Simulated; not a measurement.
Ligand exchange: C2H6AlBr + Ge(CH3)4 → C3H9Al + Ge(CH3)3Br

Species: C2H6AlBr `C[CH2][AlH][Br]`, singlet; Ge(CH3)4 (tetramethylgermane), singlet; C3H9Al `C[CH2][AlH][CH3]`, singlet; Ge(CH3)3Br, singlet. The partners trade Br for CH3: Al–Br and Ge–CH3 bonds give way to Al–CH3 and Ge–Br.

Shapes, held fixed at every level: PBE0-D4/def2-TZVP. Flexible molecules stand in one conformer, not always the lowest. Programs: an electronic-structure code. Electronic energies: no zero-point or thermal term.

(1) Estimate ΔE of this reaction.

Answers

(1) The highest level, CCSD(T)/def2-TZVPP, gives ΔE = +63.1 kJ/mol; the levels span +54.0 to +65.6. The column of differences is taken from that level and isn't an error. No measured value is set beside it here. Relativity is left out for Br, Ge. Outer-core shells of Br, Ge are correlated, in sets that cover them unevenly.

```tsv
level	kind	ΔE (kJ/mol)	less CCSD(T)/def2-TZVPP
r2SCAN-D4/def2-TZVPP	meta-GGA	+57.0	-6.1
B3LYP-D4/def2-TZVPP	global hybrid	+54.0	-9.1
PBE0-D4/def2-TZVPP	global hybrid	+55.9	-7.2
wB97M-V/def2-TZVPP	range-separated hybrid	+56.7	-6.4
MP2/def2-SVP	perturbation theory	+65.6	+2.5
MP2/def2-TZVPP	perturbation theory	+63.8	+0.7
CCSD(T)/def2-TZVPP	coupled cluster or CI	+63.1	0.0
```

Timing: 27 timed runs behind this (inputs of 10 to 17 atoms) took 1.6 s to 2 min of wall time each (median 5.5 s), on 2 to 4 threads of AMD EPYC 7R13 or Intel Xeon at 2.8 GHz (where recorded), plus one NVIDIA H100 GPU for 13 of the runs. Some hosts and some GPUs were shared with other jobs. The program was a development build.
